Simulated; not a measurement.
Reaction (formal exchange of groups at the Hf–N bond): `C[N](C)[Hf]([OH])([Cl])[N](C)C` + acetylene → `C#[C][Hf]([OH])([Cl])[N](C)C` + dimethylamine

Computed with an electronic-structure code on PBE0-D4/def2-TZVP structures; ΔE is electronic, products minus reactants. CCSD(T)/CBS is the MP2 limit (def2-TZVPP, def2-QZVPP) plus CCSD(T) − MP2 in def2-TZVPP, frozen cores. This one scheme is used for every species. DFT in def2-TZVPP. Elements past krypton have def2 core potentials. For Hf outer-core shells are correlated without core-valence functions, which leaves a few kJ/mol of doubt a bond. Each species was taken in one conformer, which may not be the lowest.

| species | RPA@PBE/def2-TZVPP energy (Eh) |
| --- | --- |
| `C[N](C)[Hf]([OH])([Cl])[N](C)C` | -853.05036 |
| `C#C` | -77.33737 |
| `C#[C][Hf]([OH])([Cl])[N](C)C` | -795.14195 |
| `CNC` | -135.23492 |

(1) Work out ΔE.

Largest T1 diagnostic among the species: 0.015.

Results:

(1) ΔE = (-795.14195) + (-135.23492) − (-853.05036) − (-77.33737) = 0.01086 Eh = +28.5 kJ/mol. CCSD(T)/CBS gives +31.2 kJ/mol.

Leaving LDA and LC-ωPBE aside and taking each functional with its dispersion term where it has one, the values, not all of them listed here, spread over 9.0 kJ/mol, from B97M-V to BLYP-D4. LDA lies +15.2 kJ/mol from PBE without D4. At CCSD(T), def2-SVP lies +9.5 kJ/mol from the extrapolated value and def2-TZVPP −0.3 kJ/mol.

Wall times of runs on species here (4 to 22 atoms): BLYP-D4/def2-TZVPP single point (4 runs), 0.35 to 4.4 s each on 2 to 4 threads, plus one NVIDIA H100 GPU for 2 of the runs; PBE0-D4/def2-TZVP vibrational analysis (3 runs), 6 s to 2.9 min each on 2 threads, plus one NVIDIA H100 GPU for one of the runs. The processor was AMD EPYC 7R13 (where recorded). Some hosts and some GPUs were shared with other jobs. The program was a development build.
